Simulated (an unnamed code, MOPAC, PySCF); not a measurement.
Pair of molecules: HI (SMILES I) (first 2 atoms) with Si2H6 (SMILES [SiH3][SiH3]); geometry from B3LYP-D3(BJ)/def2-TZVP.
(charge 0, multiplicity 1):
```xyz
10

I     -0.61206    -0.35477    -0.57037
H      0.32422    -0.25241     0.74340
Si    -0.40436     0.02342     3.73966
Si     0.09004     0.20659     6.02382
H     -1.22359    -1.18193     3.47059
H      0.85448    -0.09021     2.95727
H     -1.13738     1.21887     3.26003
H     -1.16266     0.32527     6.80853
H      0.92454     1.40703     6.27164
H      0.83026    -0.99308     6.48415
```

Monomers are frozen at their geometry in the pair; levels with a basis set take the counterpoise correction. Rows marked so take none.

Frozen-core correlation. Filled d and f shells under p-block atoms count as core. CBS: X⁻³ extrapolation of the correlation energy, Hartree–Fock from the larger set. Rows in 3-21G, LANL2DZ, STO-3G carry no dispersion term and start afresh at each structure; the Pople sets are all-electron and without relativity. LANL2DZ brings its own core potentials from Na on. The state reached by AM1, PM3, PM6, PM7 isn't checked; PM7 holds dispersion and hydrogen-bond terms.

The values were computed with the unnamed code with Gaussian orbitals; MOPAC for AM1, PM3, PM6, PM7 (differences of heats of formation); PySCF for 3-21G rows, LANL2DZ rows, STO-3G rows, the dispersion terms. Values without a source in brackets are computed. In def2 rows elements past Kr take small-core potentials, without spin–orbit coupling.

Other levels give for the interaction energy: PBE/def2-TZVPPD -1.7; B3LYP/def2-TZVPPD 2.2; B3LYP-D3(BJ)/def2-TZVPPD -5.7; wB97M-V/def2-TZVPPD -3.6; MP2/CBS(def2-TZVPPD, def2-QZVPPD) + ΔCCSD(T)/def2-SVPD -4.3 kJ/mol.

What do these common cheap choices give for the same quantity: AM1, PM3, PM6, PM7, HF/STO-3G (no counterpoise), HF/3-21G (no counterpoise), B3LYP/3-21G (no counterpoise), B3LYP/LANL2DZ (no counterpoise)?

AM1 0.5; PM3 -9.6; PM6 -3.1; PM7 1.3; HF/STO-3G (no counterpoise) 3.5; HF/3-21G (no counterpoise) 2.1; B3LYP/3-21G (no counterpoise) -1.3; B3LYP/LANL2DZ (no counterpoise) 2.1 kJ/mol. They span -9.6 to 3.5 kJ/mol.
